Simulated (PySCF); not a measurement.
One of the candidates below gave these computed data.

All candidates are C5H7FSi2.

| technique | computed result |
| --- | --- |
| 1H NMR | chemical shifts (computed TMS as zero) by class: 5.41 (1 H), 4.63 (1 H), 4.48 (1 H), 4.36 (1 H), 4.22 (1 H), 3.17 (1 H), 1.71 (1 H) ppm [GIAO PBE0/pcSseg-1] |
| Triplet | lowest triplet excitation (Tamm–Dancoff): 4.36 eV [TDA CAM-B3LYP/def2-SVPD] |
| Polarisability | 107.4 au [CAM-B3LYP/def2-SVPD] |
| Rotational structure | rotational constants A, B, C: 1.806, 1.279, 0.921 GHz [GFN2-xTB] |
| NMR, other nuclei | isotropic shieldings of nuclei other than C and H, by class: 221 (1 F), 402 (1 Si), 422 (1 Si) ppm [GIAO PBE0/pcSseg-1] |
| UV, strongest line | among the 8 lowest singlet transitions: S6 at 6.87 eV (180 nm, f = 0.077) [TDDFT CAM-B3LYP/def2-SVPD] |
| 13C NMR | chemical shifts (computed TMS as zero) by class: 183.5 (1 C), 102.5 (1 C), 87.5 (1 C), 77.5 (1 C), 22.5 (1 C) ppm [GIAO PBE0/pcSseg-1] |

Gas-phase values; electronic properties from PySCF, density fitting. Levels stand in brackets. Isolated species at its GFN2-xTB geometry (one conformer only). Each NMR value is the plain mean over a class of atoms that symmetry, rotation or inversion makes alike.

Question: Which candidate is it?
A. `C#C[SiH2][SiH2]C#CCF`
B. `CC#C[SiH2]C#C[SiH2]F`
C. `FCC#C[SiH2]C#C[SiH3]`
D. `C#C[C@@H]1[SiH2][SiH2]C=C1F`

Answer: D. It is `C#C[C@@H]1[SiH2][SiH2]C=C1F`. Numbering: `[CH:1]#[C:2][C@@H:3]1[SiH2:4][SiH2:5][CH:6]=[C:7]1[F:8]`. Its formula, C5H7FSi2, gives 4 degrees of unsaturation: 1 ring and 3 π bonds in the structure found. 5 carbons fall into 5 classes; from least to most shielded: vinylic C–F carbon [C7] (183.5 ppm), alkene CH carbon [C6] (102.5 ppm), alkyne carbon [C2] (87.5 ppm), terminal alkyne carbon [C1] (77.5 ppm), ring sp3 carbon bound to silicon [C3] (22.5 ppm). Hydrogen classes from least to most shielded: 1 H on an alkene CH carbon, C6 (5.41 ppm), 1 H on an SiH2 silicon, Si5 (4.63 ppm), 1 H on an SiH2 silicon, Si4 (4.48 ppm), 1 H on an SiH2 silicon, Si5 (4.36 ppm), 1 H on an SiH2 silicon, Si4 (4.22 ppm), 1 H on an sp3 carbon bound to silicon, C3 (3.17 ppm), 1 H on a terminal alkyne carbon, C1 (1.71 ppm). The other shieldings belong to: 221 ppm, vinyl fluorine [F8]; 402 ppm, SiH2 silicon [Si4]; 422 ppm, SiH2 silicon [Si5]. The optimised geometry has point group C1 and is an asymmetric top.

The others, at the same levels:
- `FCC#C[SiH2]C#C[SiH3]` fails: its computed 13C shifts are 114.5 (1 C), 113.8 (1 C), 109.8 (1 C), 92.9 (1 C), 74.0 (1 C) ppm, 1H shifts are 5.39 (2 H), 4.81 (2 H), 4.25 (3 H) ppm and lowest triplet excitation (Tamm–Dancoff) is 4.69 eV (against 4.36 eV).
- `CC#C[SiH2]C#C[SiH2]F` fails: its computed 13C shifts are 117.1 (1 C), 115.0 (1 C), 114.0 (1 C), 78.1 (1 C), 6.2 (1 C) ppm, 1H shifts are 5.15 (2 H), 4.79 (2 H), 2.10 (3 H) ppm and lowest triplet excitation (Tamm–Dancoff) is 4.63 eV (against 4.36 eV).
- `C#C[SiH2][SiH2]C#CCF` fails: its computed 13C shifts are 112.2 (1 C), 106.7 (1 C), 92.7 (1 C), 82.8 (1 C), 74.0 (1 C) ppm, 1H shifts are 5.34 (2 H), 4.48 (2 H), 4.45 (2 H), 1.92 (1 H) ppm and lowest triplet excitation (Tamm–Dancoff) is 4.89 eV (against 4.36 eV).

Each candidate is one conformer, not necessarily the lowest. The conformers computed, where there is a choice (atom-mapped SMILES and torsion angles):
- `[CH:1]#[C:2][SiH2:3][SiH2:4][C:5]#[C:6][CH2:7][F:8]`: C2–Si3–Si4–C5 180°

The conformers of `C#C[C@@H]1[SiH2][SiH2]C=C1F` aren't listed.

Wall-clock times with 15 atoms in the input: PBE0/pcSseg-1 NMR shielding (4 runs), 29 to 53 s each; TDDFT CAM-B3LYP/def2-SVPD (4 runs), 50 s to 1.9 min each. They ran on one thread of Arm Neoverse N1 or Arm Neoverse V2. Each time covers all that its run computed. The hosts were shared, so the times are rough.
